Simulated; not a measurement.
Th, 90 electrons, occupied as [Rn] 6d2 7p2 (not the ground configuration). All-electron calculation, Dirac Kohn-Sham, BLYP, spin-unpolarised, spherical densities, finite nucleus; open shells fill j = l - 1/2 first; Fermi nuclear charge, rms radius 5.7848 fm. Program: a radial shooting solver on a logarithmic mesh with Libxc functionals.

Normalised radial functions P(r) = r R(r) (large component), r in bohr:

r,6s1/2,7p1/2
0.002932,0.1099,0.0081
0.004102,0.1221,0.0115
0.005695,0.1255,0.0164
0.007969,0.1130,0.0233
0.01106,0.0766,0.0319
0.01548,0.0087,0.0419
0.02149,-0.0816,0.0495
0.03007,-0.1670,0.0485
0.04174,-0.1834,0.0302
0.05795,-0.0741,-0.0092
0.08109,0.1422,-0.0561
0.1126,0.2674,-0.0668
0.1575,0.0765,-0.0047
0.2187,-0.2927,0.0834
0.306,-0.2910,0.0745
0.4248,0.2425,-0.0612
0.5944,0.5376,-0.1444
0.8251,-0.0285,-0.0099
1.155,-0.8228,0.2009
1.603,-0.9280,0.1925
2.243,-0.4901,-0.0835
3.114,-0.1351,-0.3864
4.322,-0.0178,-0.5028
6.048,-0.0008,-0.3947
8.396,0.0000,-0.1994
11.75,0.0000,-0.0592
16.31,0.0000,-0.0098

6s1/2: eigenvalue -46.971 eV, 5 radial nodes at r = 0.0160, 0.0656, 0.169, 0.373, 0.816 bohr, <r> = 1.54 bohr, 90 % of the charge inside 2.18 bohr. 7p1/2: eigenvalue -2.352 eV, 5 radial nodes at r = 0.0543, 0.160, 0.373, 0.837, 2.06 bohr, <r> = 5.10 bohr, 90 % of the charge inside 7.56 bohr.

Timing: the run behind this took 0.21 s of wall time on one thread (processor not recorded).
